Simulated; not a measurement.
Task: Charge is removed step by step from the 1s1/2 level of N+, starting from [He] 2s2 2p2. Code: a radial shooting solver on a logarithmic mesh with Libxc functionals. Model: Dirac Kohn-Sham, PBE, spin-unpolarised, spherical densities, finite nucleus; open shells fill j = l - 1/2 first; Fermi nuclear charge, rms radius 2.5582 fm. At the starting occupation the eigenvalue is -401.65 eV. Estimate the energy to remove one whole electron from this level, the eigenvalue at the end, and how far E(n) bends from a straight line.

Result: Delta-SCF 440.85 eV; final eigenvalue -480.78 eV; the deviation from the straight line is -9.907 eV at 0.5 electron removed, the largest on the grid computed. Slater's transition state (half an electron removed) gives 440.66 eV. Integrating minus the eigenvalue over the occupation (Janak's theorem) gives 440.85 eV. The mean slope of the eigenvalue, de/dn, is 79.1 eV per electron.

Run times: 9 timed runs behind this took 0.02 to 0.03 s of wall time each (median 0.03 s), on one thread (processor not recorded).
